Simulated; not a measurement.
All-electron atom: At I in [Hg] 6p5 (the NIST ground configuration). Method: scalar-relativistic Kohn-Sham, BLYP, spin-polarised, spherical densities, finite nucleus; open shells are filled with parallel spins first (spin-orbit coupling, left out, can overturn this in heavy ions); Fermi nuclear charge, rms radius 5.5391 fm; computed with a radial shooting solver on a logarithmic mesh with Libxc functionals.

Radial electron density D(r) = 4 pi r^2 rho(r):

| r (bohr) | D(r) (e/bohr) | spin D(r) |
|---|---|---|
| 0.001266 | 20.40 | -0.0000226 |
| 0.001729 | 30.75 | -0.0000301 |
| 0.002343 | 44.57 | -0.0000332 |
| 0.003176 | 62.21 | -0.0000189 |
| 0.004304 | 82.52 | 0.0000475 |
| 0.005833 | 102.4 | 0.000247 |
| 0.007905 | 116.5 | 0.000751 |
| 0.0108 | 119.6 | 0.00191 |
| 0.01464 | 112.1 | 0.00411 |
| 0.01984 | 106.1 | 0.00751 |
| 0.02688 | 118.8 | 0.0110 |
| 0.03644 | 148.9 | 0.0110 |
| 0.04938 | 162.6 | 0.00445 |
| 0.06692 | 140.4 | -0.00169 |
| 0.09143 | 130.0 | 0.00850 |
| 0.1239 | 152.9 | 0.0208 |
| 0.1679 | 130.5 | 0.00388 |
| 0.2276 | 89.68 | 0.0107 |
| 0.3084 | 103.9 | 0.0403 |
| 0.418 | 86.29 | 0.000823 |
| 0.5711 | 41.62 | 0.0556 |
| 0.774 | 29.60 | 0.0907 |
| 1.049 | 20.17 | -0.0162 |
| 1.422 | 9.593 | 0.169 |
| 1.927 | 5.154 | 0.483 |
| 2.611 | 2.831 | 0.441 |
| 3.567 | 1.036 | 0.181 |
| 4.835 | 0.2267 | 0.0357 |
| 6.552 | 0.02468 | 0.00288 |
| 8.88 | 0.001075 | 0.0000614 |

D(r) has 4 maxima, at r = 0.00997, 0.0474, 0.131, 0.331 bohr, and minima at 0.0195, 0.0837, 0.237 bohr, inside which lie 1.86, 10.92, 30.10 electrons.

Time and hardware: the run behind this needed 0.42 s of wall time on one thread (processor not recorded).
